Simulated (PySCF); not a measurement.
Si(H)(NHSiH3)2(Me) (CH12N2Si3), SMILES N([SiH](C)N[SiH3])[SiH3].

The structure is a stationary point at r2SCAN-D4/def2-SVP. The values are those of a single conformer.

Two levels are set side by side: PBE/def2-TZVP (PySCF) and PBE0/def2-TZVP (PySCF). Same geometry, gas phase. Differences are taken from unrounded values.

```json
[
 {"quantity": "orbital gap (eV)", "PBE0": "7.43"},
 {"quantity": "highest occupied level (eV)", "PBE0": "-7.24"},
 {"quantity": "lowest empty level (eV)", "PBE0": "0.18"},
 {"quantity": "dipole moment (D)", "PBE0": "1.08"}
]
```

What does PBE give, and how far is it from PBE0? (Estimate from the structure and the level; the computed values follow.)


| quantity | PBE | PBE minus PBE0 |
|---|---|---|
| orbital gap (eV) | 5.28 | -2.15 |
| highest occupied level (eV) | -5.93 | 1.31 |
| lowest empty level (eV) | -0.65 | -0.83 |
| dipole moment (D) | 1.08 | 0.00 |

Without exact exchange PBE keeps part of each electron's self-repulsion, which lifts occupied levels and narrows the gap. Differences between two approximate levels are no errors against the true value.

Rough cost on one machine, each run with all the roots and properties that it gave: PBE0 against PBE within a factor of 2.
